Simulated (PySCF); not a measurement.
This PySCF input asks for the NMR shieldings of SMILES [Cl][GaH][Br], BrClGaH; the geometry comes from GFN2-xTB.

```python
import basis_set_exchange as bse
import numpy as np
from pyscf import gto, dft
from pyscf.prop import nmr

atoms = """
Cl   -1.668992   -1.220567   -0.018310
Ga   -0.107865    0.150347   -0.006432
Br    2.037728   -0.616392    0.007065
H    -0.250637    1.691384   -0.005177
"""
names = dict.fromkeys(["Cl", "Ga", "Br", "H"], "pcSseg-1")
basis = {el: gto.basis.parse(bse.get_basis(n, elements=[el], fmt="nwchem")) for el, n in names.items()}
mol = gto.M(atom=atoms, basis=basis, charge=0, verbose=0)
mf = dft.RKS(mol, xc="PBE0")
mf.grids.level = 2
mf.grids.alignment = dft.numint.BLKSIZE   # the property module wants whole blocks of grid points
mf.conv_tol = 1e-9
mf.kernel()

calc = nmr.RKS(mf)   # GIAO
C = mf.mo_coeff
Co = C[:, mf.mo_occ > 0]
resp = mf.gen_response(singlet=True, hermi=2)
def vind(x):   # induced exchange potential for any number of trial vectors
    d = np.einsum("pi,xij,qj->xpq", C, 2 * x.reshape(-1, C.shape[1], Co.shape[1]), Co, optimize=True)
    return np.einsum("xpq,pi,qj->xij", resp(d - d.transpose(0, 2, 1)), C, Co, optimize=True).ravel()
mo1, _ = nmr.rhf.solve_mo1(calc, with_cphf=vind)
sigma = calc.kernel(mo1)
for i, s in enumerate(sigma):   # ppm
    print("%2d %-2s %9.2f" % (i, mol.atom_pure_symbol(i), np.trace(s) / 3))
```

Question: Give the expected output.

Answer: 
```
 0 Cl    835.65
 1 Ga   1269.46
 2 Br   2382.65
 3 H      25.05
```

These numbers come from an equivalent density-fitted implementation of the same equations, which agrees with the script to about 0.01 ppm for H and up to a few tenths of a ppm for heavy atoms, so last digits may differ.

Relativistic effects, spin–orbit coupling among them, are left out; they matter for Br, Ga and for the light atoms bonded to it.

Size and cost of the density-fitted run: 111 basis functions, 7 s wall time on 1 thread of an Arm Neoverse V2, shared host; peak memory 0.57 GiB.
